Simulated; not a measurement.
Task: Species: Bh4+. Configuration: [Rn] 5f14 6d3 (the NIST ground configuration). Method: Dirac Kohn-Sham, PBE, spin-unpolarised, spherical densities, point nucleus; open shells fill j = l - 1/2 first; computed with a radial shooting solver on a logarithmic mesh with Libxc functionals.

Spin-orbit splittings of the eigenvalues, e(l+1/2) - e(l-1/2), with zeta = 2 splitting/(2l+1) and mean radii in bohr:

shell  occ.  splitting (eV)  zeta (eV)  <r> j=l-1/2  <r> j=l+1/2
2p        6            8421       5614      0.03450      0.04706
3p        6            2016       1344       0.1074       0.1297
3d       10           362.1      144.9       0.1109       0.1171
4p        6           563.5      375.7       0.2445       0.2860
4d       10           94.82      37.93       0.2781       0.2894
4f       14           27.33      7.809       0.2696       0.2749
5p        6           154.8      103.2       0.5077       0.5920
5d       10           22.32      8.929       0.6346       0.6614
5f       14           4.097      1.171       0.8188       0.8401
6p        6           28.38      18.92        1.139        1.375
6d        3               ?          ?        1.780        1.869

Estimate the 6d splitting.

Result: 2.350 eV (zeta = 0.9401 eV).

The run behind this took 0.25 s of wall time on one thread (processor not recorded).
